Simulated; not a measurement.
## Molecular dynamics of LiH13O7

input.yaml

```yaml
accuracy: low
crystal:
  lattice:
    - [6.628223, 0.0, 0.0]
    - [0.0, 6.628223, 0.0]
    - [0.0, 0.0, 6.628223]
  atoms:
    - { symbol: O, position: [0.21445805, 0.80288753, 0.10785866] }
    - { symbol: H, position: [0.19275863, 0.70349821, 0.21867025] }
    - { symbol: H, position: [0.32184955, 0.74611568, 0.02382765] }
    - { symbol: O, position: [0.8610968, 0.06632695, 0.42537693] }
    - { symbol: H, position: [0.91112315, 0.19066823, 0.48712096] }
    - { symbol: H, position: [0.82780406, 0.10841169, 0.28507439] }
    - { symbol: O, position: [0.09533883, 0.33708174, 0.83370203] }
    - { symbol: H, position: [0.090755, 0.42763601, 0.7082155] }
    - { symbol: H, position: [0.16786318, 0.21611516, 0.78953551] }
    - { symbol: O, position: [0.34833021, -0.00829907, 0.62967406] }
    - { symbol: H, position: [0.31756114, -0.13911204, 0.56051777] }
    - { symbol: H, position: [0.44745657, 0.05186864, 0.52952534] }
    - { symbol: O, position: [0.88801147, 0.85130353, 0.83919194] }
    - { symbol: H, position: [0.81918776, 0.96770545, 0.8989361] }
    - { symbol: H, position: [0.9993455, 0.82165683, 0.93347102] }
    - { symbol: O, position: [0.76290685, 0.20538704, 1.03121748] }
    - { symbol: H, position: [0.63593409, 0.26822116, 0.98474421] }
    - { symbol: H, position: [0.87369423, 0.27886997, 0.95942527] }
    - { symbol: Li, position: [0.92576777, 0.80308295, 0.5597362] }
    - { symbol: O, position: [0.06773828, 0.57154521, 0.50876905] }
    - { symbol: H, position: [0.08507468, 0.47585415, 0.39583487] }
basis:
  ecutwfc: 420.0
kpoints:
  mp_grid: { grid: [1, 1, 1] }
hamiltonian:
  xc: pbe
  dispersion: d3bj
scf:
  occupations: { method: fermi_dirac, width: 0.05 }
  lower_state_search: "off"
md:
  timestep: 0.5
  n_steps: 300
  ensemble: nvt_langevin
  temperature: 350.0
  initial_velocities: maxwell_boltzmann
  seed: 776415
  friction: 0.02
```

Command:

```bash
$ dft run input.yaml --threads 1 --pin off --max-ram 3072MiB --backend cpu --events-out ev --progress --plain --runs-dir out
```

It starts from a partly relaxed structure (largest force component 1.80 eV/Å).

Output, in part (step lines):

```
md step     0: t =     0.00 fs  T =   333.3 K  F+E_penalty+E_count = -4387.77156271 eV  E_kin = 0.904820 eV  (9 SCF iters)
md step     1: t =     0.50 fs  T =   329.7 K  F+E_penalty+E_count = -4387.72965199 eV  E_kin = 0.895016 eV  (8 SCF iters)
md step     2: t =     1.00 fs  T =   290.5 K  F+E_penalty+E_count = -4387.63474346 eV  E_kin = 0.788431 eV  (8 SCF iters)
md step     3: t =     1.50 fs  T =   251.7 K  F+E_penalty+E_count = -4387.51972818 eV  E_kin = 0.683298 eV  (8 SCF iters)
md step     4: t =     2.00 fs  T =   210.6 K  F+E_penalty+E_count = -4387.42531697 eV  E_kin = 0.571717 eV  (7 SCF iters)
md step     5: t =     2.50 fs  T =   192.1 K  F+E_penalty+E_count = -4387.38732118 eV  E_kin = 0.521549 eV  (6 SCF iters)
md step     6: t =     3.00 fs  T =   211.9 K  F+E_penalty+E_count = -4387.41999803 eV  E_kin = 0.575130 eV  (6 SCF iters)
md step     7: t =     3.50 fs  T =   254.6 K  F+E_penalty+E_count = -4387.50373978 eV  E_kin = 0.691087 eV  (6 SCF iters)
[... lines left out ...]
md step   300: t =   150.00 fs  T =   359.1 K  F+E_penalty+E_count = -4387.13093067 eV  E_kin = 0.974750 eV  (8 SCF iters)
```

The steps, from the saved trajectory:

```json
{"time (fs)": "0.0", "T (K)": "333", "potential energy less start (eV)": "0.000"}
{"time (fs)": "5.0", "T (K)": "298", "potential energy less start (eV)": "0.200"}
{"time (fs)": "10.0", "T (K)": "336", "potential energy less start (eV)": "0.274"}
{"time (fs)": "15.0", "T (K)": "309", "potential energy less start (eV)": "0.573"}
{"time (fs)": "20.0", "T (K)": "332", "potential energy less start (eV)": "0.392"}
{"time (fs)": "25.0", "T (K)": "291", "potential energy less start (eV)": "0.513"}
{"time (fs)": "30.0", "T (K)": "330", "potential energy less start (eV)": "0.518"}
{"time (fs)": "35.0", "T (K)": "276", "potential energy less start (eV)": "0.643"}
{"time (fs)": "40.0", "T (K)": "291", "potential energy less start (eV)": "0.530"}
{"time (fs)": "45.0", "T (K)": "284", "potential energy less start (eV)": "0.604"}
{"time (fs)": "50.0", "T (K)": "267", "potential energy less start (eV)": "0.623"}
{"time (fs)": "55.0", "T (K)": "273", "potential energy less start (eV)": "0.693"}
{"time (fs)": "60.0", "T (K)": "305", "potential energy less start (eV)": "0.693"}
{"time (fs)": "65.0", "T (K)": "286", "potential energy less start (eV)": "0.735"}
{"time (fs)": "70.0", "T (K)": "287", "potential energy less start (eV)": "0.665"}
{"time (fs)": "75.0", "T (K)": "270", "potential energy less start (eV)": "0.795"}
{"time (fs)": "80.0", "T (K)": "283", "potential energy less start (eV)": "0.824"}
{"time (fs)": "85.0", "T (K)": "344", "potential energy less start (eV)": "0.634"}
{"time (fs)": "90.0", "T (K)": "355", "potential energy less start (eV)": "0.730"}
{"time (fs)": "95.0", "T (K)": "344", "potential energy less start (eV)": "0.872"}
{"time (fs)": "100.0", "T (K)": "352", "potential energy less start (eV)": "0.844"}
{"time (fs)": "105.0", "T (K)": "489", "potential energy less start (eV)": "0.611"}
{"time (fs)": "110.0", "T (K)": "474", "potential energy less start (eV)": "0.639"}
{"time (fs)": "115.0", "T (K)": "405", "potential energy less start (eV)": "0.750"}
{"time (fs)": "120.0", "T (K)": "382", "potential energy less start (eV)": "0.864"}
{"time (fs)": "125.0", "T (K)": "370", "potential energy less start (eV)": "0.849"}
{"time (fs)": "130.0", "T (K)": "405", "potential energy less start (eV)": "0.714"}
{"time (fs)": "135.0", "T (K)": "417", "potential energy less start (eV)": "0.590"}
{"time (fs)": "140.0", "T (K)": "451", "potential energy less start (eV)": "0.470"}
{"time (fs)": "145.0", "T (K)": "369", "potential energy less start (eV)": "0.587"}
{"time (fs)": "150.0", "T (K)": "359", "potential energy less start (eV)": "0.641"}
```

All steps were run. The mean temperature of the second half is 13 % above the set value. A run of 0.15 ps of so small a system gives no equilibrium averages. Limits of this set-up: coarse k mesh, low accuracy level.

Mean squared displacements from the first frame to the last, about the centre of mass: O 0.30 Å², H 0.57 Å², Li 0.34 Å².

Last frame:

```xyz
21
Lattice="6.6282 0.0000 0.0000 0.0000 6.6282 0.0000 0.0000 0.0000 6.6282" Properties=species:S:1:pos:R:3
O 0.751 5.521 0.965
H 0.768 4.904 1.798
H 1.631 5.291 0.552
O 5.401 0.095 3.024
H 4.992 0.845 3.527
H 5.644 0.375 2.136
O -0.160 2.178 5.429
H -0.290 2.884 4.738
H 0.458 1.544 4.999
O 2.361 -0.707 3.975
H 1.871 -1.595 3.616
H 2.995 -1.134 4.594
O 5.824 5.475 5.765
H 5.250 6.125 6.242
H 6.501 5.319 6.509
O 4.706 0.857 7.181
H 3.855 1.345 7.308
H 5.183 1.374 6.557
Li 6.417 5.352 3.991
O 0.756 4.138 3.104
H 1.222 3.325 2.804
```

Run time: 5.6 min on 1 thread of Arm Neoverse V2 (shared host), peak memory 0.35 GiB.
